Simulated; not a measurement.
`C#[C][GeH2][GaH2]` + H₂O → `[OH][GaH2]` + `C#[C][GeH3]`  (formal hydrolysis of a Ga–Ge bond)

Gas-phase electronic energies from the program, PBE0-D4/def2-TZVP geometries. CCSD(T)/CBS is the MP2 limit (def2-TZVPP, def2-QZVPP) plus CCSD(T) − MP2 in def2-TZVPP, frozen cores. This one scheme is used for every species. Functionals use def2-TZVPP. HSE06 is defined as in plane-wave codes. For Ga, Ge outer-core shells are correlated without core-valence functions, which leaves a few kJ/mol of doubt a bond. Scalar relativity is left out up to krypton.

```
         level  ΔE (kcal/mol)  difference from CCSD(T)/CBS
        PBE-D4           -5.9                          1.4
     revPBE-D4           -6.0                          1.3
     r2SCAN-D4           -8.5                         -1.2
        revPBE           -6.8                          0.5
        r2SCAN           -8.8                         -1.5
         HSE06           -6.2                          1.1
  MP2/def2-SVP          -13.1                         -5.8
MP2/def2-TZVPP           -9.0                         -1.7
 HF/def2-QZVPP          -11.2                         -3.9
MP2/def2-QZVPP           -8.4                         -1.1
   CCSD(T)/CBS           -7.3                            0
```

Largest T1 diagnostic among the species: 0.015.

Leaving LDA and LC-ωPBE aside and taking each functional with its dispersion term where it has one, the values, not all of them listed here, spread over 5.3 kcal/mol, from B97M-V to HSE06-D4. From r2SCAN to r2SCAN0 (25 % exact exchange), in def2-TZVPP and without D4, ΔE moves by +1.1 kcal/mol. At CCSD(T), def2-SVP lies −5.1 kcal/mol from the extrapolated value and def2-TZVPP −1.1 kcal/mol.

CCSD(T)/CBS has its own doubt, a few kJ/mol and more with outer-core shells, so smaller differences from it don't rank the levels.

Wall times of runs on species here (3 to 9 atoms): revPBE-D4/def2-TZVPP single point (4 runs), 0.2 to 1.6 s each; LC-wPBE/def2-TZVPP single point (2 runs), 1.6 to 2.2 s each; CCSD(T)/def2-SVP single point (4 runs), 0.15 to 7 s each; r2SCAN-D4/def2-TZVPP single point (4 runs), 0.45 to 3.7 s each; MP2/def2-QZVPP single point (2 runs), 13 to 18 s each; PBE0-D4/def2-TZVP vibrational analysis (4 runs), 0.8 s to 2 min each. They ran on 2 to 4 threads of Arm Neoverse V2 (where recorded). Some hosts were shared, so the times are rough. The program was a development build.
